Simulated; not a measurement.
Values are calculated unless marked as measured or tabulated.
Neutral nobelium inside a hard spherical wall (all orbitals vanish at R), configuration held at [Rn] 5f14 7s2 and not refilled when levels cross. Level of theory: scalar-relativistic Kohn-Sham, PBE, spin-polarised, spherical densities, finite nucleus; Fermi nuclear charge, rms radius 5.9 fm (estimated from 0.836 A^(1/3) + 0.57 fm) (a radial shooting solver on a logarithmic mesh with Libxc functionals). Eigenvalues in eV for spin up, with the zero of energy where the potential of the charges vanishes at infinity; a dash marks a level that is unbound or too diffuse for the functional's potential to be trusted. A positive occupied level is held by the wall or, in an anion where self-interaction has pushed it up, behind a barrier. The pressure on the wall is -dE/dV.

| R (bohr) | E (hartree) | kinetic (hartree) | e(6s) | e(6p) | e(5f) | e(7s) | e(7p, empty) | e(6d, empty) | pressure (GPa) |
|---|---|---|---|---|---|---|---|---|---|
| free | -36541.6537 | 45156.286 | -63.649 | -25.642 | -5.826 | -4.115 | - | - | 0 |
| 8 | -36541.6429 | 45156.376 | -63.178 | -25.177 | -5.361 | -3.690 | 0.547 | 0.439 | 0.391 |
| 6 | -36541.5755 | 45156.757 | -61.871 | -23.912 | -4.071 | -2.073 | 3.957 | 2.111 | 5.10 |
| 5 | -36541.4337 | 45157.428 | -60.309 | -22.446 | -2.510 | 0.558 | 8.905 | 4.262 | 22.2 |
| 4 | -36540.9502 | 45159.607 | -56.937 | -19.342 | 0.978 | 7.844 | 21.316 | 9.203 | 131 |
| 2 | -36519.4215 | 45244.967 | -3.459 | 44.047 | 59.426 | 178.04 | 240.40 | 101.93 | 30700 |
| 1.5 | -36458.4727 | 45460.703 | 101.60 | 181.17 | 148.16 | 491.59 | 601.69 | 279.61 | 257000 |

Run times: 7 timed runs behind this took 0.29 to 0.39 s of wall time each (median 0.34 s), on one thread (processor not recorded).
